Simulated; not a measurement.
The numbers below are computed, except where a source is named.
Lv, 116 electrons, occupied as [Rn] 5f14 6d10 7s2 7p4 (a chosen configuration; the ground configuration is not known).

Level of theory: Dirac Kohn-Sham, BLYP, spin-unpolarised, spherical densities, point nucleus; open shells fill j = l - 1/2 first (a radial shooting solver on a logarithmic mesh with Libxc functionals).

Energy parts (Ry):
| part | energy |
|---|---|
| total | -105035.6742 |
| kinetic | 163226.5347 |
| electron-nucleus | -303475.0815 |
| Hartree | 36742.9528 |
| exchange-correlation | -1530.0802 |

Orbitals (lengths in bohr, moments of r in powers of bohr; r(90%) holds 90 % of the orbital's charge):
orbital,occ.,eigenvalue (Ry),r(90%),<1/r>
1s1/2,2,-15699.20,0.0174,215.8
2s1/2,2,-3251.944,0.0604,58.54
2p1/2,2,-3148.829,0.0507,57.90
2p3/2,4,-2160.029,0.0699,30.00
3s1/2,2,-878.0174,0.148,19.98
3p1/2,2,-833.4526,0.141,19.71
3p3/2,4,-592.4688,0.176,12.28
3d3/2,4,-533.0012,0.155,12.18
3d5/2,6,-494.3410,0.164,11.21
4s1/2,2,-255.7062,0.306,8.352
4p1/2,2,-234.8453,0.305,8.176
4p3/2,4,-165.3414,0.368,5.669
4d3/2,4,-136.1730,0.364,5.502
4d5/2,6,-125.5657,0.380,5.152
4f5/2,6,-87.39547,0.360,4.944
4f7/2,8,-84.23814,0.367,4.814
5s1/2,2,-69.15392,0.591,3.833
5p1/2,2,-59.90600,0.605,3.695
5p3/2,4,-39.46866,0.728,2.729
5d3/2,4,-26.97223,0.776,2.531
5d5/2,6,-24.19731,0.812,2.386
6s1/2,2,-13.98124,1.18,1.729
6p1/2,2,-10.53410,1.26,1.605
5f5/2,6,-9.28096,0.948,2.043
5f7/2,8,-8.65527,0.970,1.990
6p3/2,4,-5.86768,1.57,1.196
6d3/2,4,-2.02758,2.00,0.9563
6d5/2,6,-1.62142,2.16,0.8875
7s1/2,2,-1.49959,2.83,0.6689
7p1/2,2,-0.70731,3.51,0.5474
7p3/2,2,-0.25675,5.32,0.3615

The highest occupied level is 7p3/2 at -3.493 eV. The density falls to 0.001 e/bohr^3 at r = 4.86 bohr.

Time and hardware: the calculation behind this took 0.33 s of wall time on one thread (processor not recorded).
